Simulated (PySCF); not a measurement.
B(F)2(OH)(HOMe) (CH5BF2O2), SMILES OC.FB(O)F (of its parts, which are bonded in the computed structure), neutral, multiplicity 1.

Geometry optimised at PBE-D3(BJ)/def2-SVP. The structure was generated by enumeration; whether it is a known compound was not checked. One conformer was computed; it need not be the lowest.

Two levels are set side by side: PBE/def2-TZVP (PySCF) and r2SCAN/def2-TZVP (PySCF). Same geometry, gas phase. Differences are taken from unrounded values.

```json
[
 {"quantity": "orbital gap (eV)", "r2SCAN": "8.03"},
 {"quantity": "highest occupied level (eV)", "r2SCAN": "-7.91"},
 {"quantity": "lowest empty level (eV)", "r2SCAN": "0.12"},
 {"quantity": "dipole moment (D)", "r2SCAN": "3.73"},
 {"quantity": "mean polarisability (bohr³)", "r2SCAN": "38.2"}
]
```

### Question
What does PBE give, and how far is it from r2SCAN? (An estimate is asked for; the answer gives what the named calculation found.)

### Answer

| quantity | PBE | PBE minus r2SCAN |
|---|---|---|
| orbital gap (eV) | 6.95 | -1.08 |
| highest occupied level (eV) | -7.51 | 0.40 |
| lowest empty level (eV) | -0.56 | -0.68 |
| dipole moment (D) | 3.67 | -0.06 |
| mean polarisability (bohr³) | 39.8 | 1.6 |

Rough cost on one machine, each run with all the roots and properties that it gave: r2SCAN against PBE about 5 times.
